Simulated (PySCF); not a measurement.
Isomers of C2H8OSi. Gas-phase values, no solvent. One relaxed conformer stands for each flexible species; it need not be the lowest. Strings in code marks are SMILES.

The HOMO–LUMO gap from two functionals at the same geometries (r2SCAN-D4/def2-TZVP), both in PySCF: PBE-D3(BJ)/def2-TZVP and r2SCAN-D4/def2-TZVP. 

```tsv
species	PBE-D3(BJ)/def2-TZVP (eV)	r2SCAN-D4/def2-TZVP (eV)
`[C@@H]([SiH3])(O)C` (Si–C–O–H torsion 178°)	6.11	7.02
`C[SiH2]CO` (C–Si–C–O torsion 173°, Si–C–O–H torsion -54°)	5.55	6.39
`C(CO)[SiH3]` (H–O–C–C torsion -62°, O–C–C–Si torsion -49°)	6.17	7.11
`[SiH](C)(C)O` (C–Si–O–H torsion 68°)	6.63	7.62
```

Over these rows, drawn at random from the members with no instability flagged (it was tested for open shells, ions and some series alone), PBE minus r2SCAN-D4: mean -0.92 eV, from -0.99 eV to -0.83 eV.
